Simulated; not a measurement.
Species: Th2+. Configuration: [Hg] 5f1 6p5.75 6d1 6f0.25 (fractional occupations, a model configuration). Calculated with a radial shooting solver on a logarithmic mesh with Libxc functionals: Dirac Kohn-Sham, PBE, spin-unpolarised, spherical densities, finite nucleus; open shells fill j = l - 1/2 first; Fermi nuclear charge, rms radius 5.7848 fm.

Normalised radial functions P(r) = r R(r) (large component), r in bohr:

```
   r/bohr * 6p1/2, o 5f7/2, + 6f5/2 (the largest magnitude, 0.899, reaches the edge; | marks zero, & curves that meet)
 0.002142                             &*
 0.003545                             &*
 0.005869                             & *
 0.009715                             &  *
  0.01608                             &   *
  0.02662                             &    *
  0.04407                             & *
  0.07294                         *   + o
   0.1198                       *     |+   o
   0.1983                             | +   *   o
   0.3282                             | +  *   o
   0.5433               *       o    +|
   0.8994       o                +    |  *
    1.489      o                  +   |                          *
    2.464                o            | +            *
    4.079                         o   | *       +
    6.753                            o*            +
    11.18                             &    +
     18.5                             &
```

6p1/2: eigenvalue -40.878 eV, 4 radial nodes at r = 0.0543, 0.160, 0.375, 0.860 bohr, <r> = 1.74 bohr, 90 % of the charge inside 2.49 bohr. 5f7/2 (empty): eigenvalue -14.660 eV, 1 radial node at r = 0.465 bohr, <r> = 1.66 bohr, 90 % of the charge inside 2.71 bohr. 6f5/2: eigenvalue -5.028 eV, 2 radial nodes at r = 0.455, 2.18 bohr, <r> = 6.80 bohr, 90 % of the charge inside 9.91 bohr.

Time and hardware: the run behind this took 0.3 s of wall time on one thread (processor not recorded).
